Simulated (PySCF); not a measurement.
Compound: cyclo-(Me2SnNMe)2, C6H18N2Sn2.
Geometry (PBE0-D3(BJ)/def2-SVP, Å), atoms numbered from 1 in this order:
```
atom  x, y, z in Å
Sn1   -0.349   -0.651   -1.355
C2    -1.568    0.493   -2.722
C3     0.176   -2.574   -2.167
N4    -1.027   -0.700    0.583
C5    -2.322   -1.046    1.097
Sn6    0.422    0.511    1.391
C7    -0.235    2.483    1.974
C8     1.607   -0.421    2.927
N9     1.214    0.366   -0.497
C10    2.300    1.081   -1.104
H11   -2.580    0.064   -2.773
H12   -1.131    0.490   -3.731
H13   -1.637    1.529   -2.361
H14    0.692   -3.158   -1.393
H15    0.841   -2.452   -3.034
H16   -0.727   -3.113   -2.488
H17   -2.724   -1.958    0.616
H18   -3.100   -0.261    0.974
H19   -2.286   -1.277    2.178
H20   -0.755    2.448    2.942
H21    0.631    3.156    2.066
H22   -0.918    2.880    1.210
H23    2.432    0.239    3.233
H24    0.984   -0.641    3.806
H25    2.019   -1.360    2.532
H26    2.039    2.093   -1.485
H27    3.143    1.225   -0.401
H28    2.729    0.530   -1.963
```

The closed-shell ground state was solved at several levels (PySCF, density fitting, gas phase). Atoms past krypton carry effective core potentials; spin–orbit coupling is left out.

| level | basis functions | HOMO (eV) | LUMO (eV) | gap (eV) | dipole (D) |
| --- | --- | --- | --- | --- | --- |
| B3LYP/def2-SVPD | 368 | -5.26 | -0.42 | 4.84 | 0.40 |
| B3LYP/pcSseg-1 (def2-TZVP on Sn) | 326 | -5.18 | -0.19 | 4.99 | 0.41 |

Question: What might PBE0/pcSseg-1 (def2-TZVP on Sn) (326 basis functions) give for the same quantities?

Answer: HOMO -5.42 eV, LUMO 0.04 eV, gap 5.46 eV, dipole 0.43 D.

Question: Over all these levels, which gives the widest orbital gap and which the narrowest?

Answer: PBE0/pcSseg-1 (def2-TZVP on Sn) (global hybrid, 25 % exact exchange) has the widest, 5.46 eV, and B3LYP/def2-SVPD (global hybrid, 20 % exact exchange) the narrowest, 4.84 eV. Functional and basis both differ between the two, so the spread mixes both effects.

Question: How far do the dipole and the HOMO energy spread over the levels?

Answer: The dipole runs from 0.40 to 0.43 D (mean 0.41 D) and the HOMO from -5.42 to -5.18 eV.

One conformer stands for the species.

Wall-clock times with 28 atoms in the input: B3LYP/pcSseg-1 Sn:def2-TZVP NMR shielding, 58 s; PBE0/pcSseg-1 Sn:def2-TZVP NMR shielding, 84 s; TDDFT B3LYP/def2-SVPD, 2.1 min. They ran on 2 threads of Intel Xeon 6975P-C. Each time covers all that its run computed. The hosts were shared with other jobs, which can slow a run.
